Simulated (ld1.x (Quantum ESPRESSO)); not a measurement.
The numbers below are computed, except where a source is named.
## Pseudopotentials across the periodic table

Generated with ld1.x 7.5 (TM, RRKJ, ultrasoft, PAW), atompaw 4.2 or ONCVPSP 4.0.1. The cutoff is in Ry: for ld1.x and atompaw files where the sum of valence levels is converged to 10 mRy in a Bessel basis, for ONCV files where the hardest occupied wave has 1 mHa per electron of residual kinetic energy. The error is the largest all-electron minus pseudo excitation energy over each file’s own test configurations (ionisations up to +4, promotions, holes and added fractions of an electron), all of which were solved. The labels leave out finer settings (local radius, basis sizes, second energies), which also bear on the numbers. Spin-polarised tests are not counted. The rows are a selection from randomly drawn settings: files with unsolved tests, undetermined cutoffs or missed reference levels are left out.

| element | potential | cutoff (Ry) | largest error (meV) | bound ghosts |
| --- | --- | --- | --- | --- |
| N | RRKJ, PBE, scalar-relativistic, rc 1.00/1.86/1.05 (spd), local p, core correction yes, reference 2s2 2p2.5 | 80 | +162 | none |
| Si | ultrasoft, PBE, non-relativistic, rc 1.80/1.85/2.15 (spd), local smoothed, core correction yes, reference 3s2 3p2 | 8 | +19 | none |
| Rb | TM semilocal, PW91, scalar-relativistic, rc 4.15/4.15/4.20 (spd), local s, core correction no, reference 4d1 5s0 5p0 | 6 | +99 | none |

(1) Fill in the row for Ga: ultrasoft, LDA (PZ), scalar-relativistic, rc 1.95/2.25/1.45 (spd), local smoothed, core correction no, reference 3d10 4s2 4p1.

(2) Fill in the row for Po: TM semilocal, PBEsol, non-relativistic, rc 1.75/2.45/1.10 (spd), local d, core correction yes, reference 5d10 6s2 6p3.

(3) Fill in the row for I: TM, Wu–Cohen, scalar-relativistic, rc 1.75/2.05/1.35/1.70 (spdf), local s, core correction no, reference 4d10 5s2 5p3.

Results:

(1) cutoff 55 Ry, largest error -213 meV, bound ghosts: none.

(2) cutoff 100 Ry, largest error -283 meV, bound ghosts: none.

(3) cutoff 110 Ry, largest error -630 meV, bound ghosts: none.

Run times: 6 timed runs behind this needed 0.61 to 2.1 s of wall time each (median 1.3 s), on one thread (processor not recorded).
